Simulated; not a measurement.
Numerical settings for neutral francium, [Rn] 7s1. Calculated with a radial shooting solver on a logarithmic mesh with Libxc functionals: non-relativistic Kohn-Sham, BLYP, spin-unpolarised, spherical densities, point nucleus; relativity is left out, which matters for an element this heavy. The defaults (mesh step 0.008 in ln r, mesh end at 40 bohr or more with all orbitals vanishing there, Anderson mixing 0.5 over 9 steps, residual threshold near 1e-9 with the energy settled to 1e-9 hartree or 1e-11 of itself, here a cap of 78 iterations) give E = -22480.591 hartree and 7s at -1.861 eV in 13 iterations. Run on one thread of a shared host, so times are rough (Intel(R) Xeon(R) 6975P-C): 0.1 s of CPU time, 0.1 s wall, 13 iterations on 2728 mesh points. Changes against that run (0 stands for a change within the tolerance of the run):

| setting | iterations | converged | E (mhartree) | e(7s) (meV) | CPU (s) |
|---|---|---|---|---|---|
| mesh step in ln r 0.2 | 4 | no | diverged | - | 0.01 |
| mesh step in ln r 0.03 | 13 | yes | +0.022 | 0 | 0.03 |
| mesh step in ln r 0.02 | 13 | yes | +0.00183 | 0 | 0.04 |
| mesh end (bohr) 12 | 13 | yes | +3.37 | +209 | 0.09 |
| mesh end (bohr) 8 | 13 | yes | +42.8 | +1.73e+03 | 0.09 |
| residual threshold 0.01 | 8 | yes | 0 | -0.109 | 0.07 |
| residual threshold 0.1 | 8 | yes | 0 | -0.109 | 0.07 |
| mixing 0.05 | 19 | yes | 0 | 0 | 0.14 |
| linear mixing, mixing 0.8 | 44 | yes | 0 | 0 | 0.26 |
| linear mixing, mixing 0.2 | 78 | no | 0 | 0 | 0.39 |
| mixing history 20 | 15 | yes | 0 | 0 | 0.1 |
| iteration cap 5 | 5 | no | +0.0051 | +5.65 | 0.05 |

Settings that end as converged yet miss the energy by more than 1 mhartree: mesh end (bohr) 12 (+0.00337 hartree); mesh end (bohr) 8 (+0.0428 hartree). A mesh that ends early acts as a hard wall.
